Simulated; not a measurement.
All-electron atom: Lr in [Rn] 5f14 7s2 7p1.

Calculated with a radial shooting solver on a logarithmic mesh with Libxc functionals: scalar-relativistic Kohn-Sham, PBEsol, spin-unpolarised, spherical densities, point nucleus.

Energy parts (eV):
total: -1021531.77
kinetic: 1279852.95
electron-nucleus: -2658856.12
Hartree: 373095.59
exchange-correlation: -15624.20

Orbitals (lengths in bohr, moments of r in powers of bohr; r(max) is where P^2 peaks):
| orbital | occ. | eigenvalue (eV) | r(max) |
|---|---|---|---|
| 1s | 2 | -154305.1 | 0.006454 |
| 2s | 2 | -30193.39 | 0.04003 |
| 2p | 6 | -23826.22 | 0.03567 |
| 3s | 2 | -7887.325 | 0.1145 |
| 3p | 6 | -6166.580 | 0.1206 |
| 3d | 10 | -4949.051 | 0.09921 |
| 4s | 2 | -2137.474 | 0.2539 |
| 4p | 6 | -1579.395 | 0.2778 |
| 4d | 10 | -1115.450 | 0.2802 |
| 4f | 14 | -655.2882 | 0.2384 |
| 5s | 2 | -502.3272 | 0.5131 |
| 5p | 6 | -321.7847 | 0.5788 |
| 5d | 10 | -160.5297 | 0.6430 |
| 5f | 14 | -14.3421 | 0.7629 |
| 6s | 2 | -73.7910 | 1.068 |
| 6p | 6 | -32.4252 | 1.315 |
| 6d | 0 | -2.9958 | 2.021 |
| 7s | 2 | -6.6083 | 2.820 |
| 7p | 1 | -1.8972 | 4.254 |

The highest occupied level is 7p at -1.897 eV. The configuration is held as typed, so some empty levels lie below it. Summed over all electrons, <r^2> = 103.1 bohr^2, which gives a Langevin (diamagnetic) susceptibility term of -81.6 x 10^-6 cm^3/mol. The density falls to 0.001 e/bohr^3 at r = 5.27 bohr.

Timing: the run behind this took 0.23 s of wall time on one thread (processor not recorded).
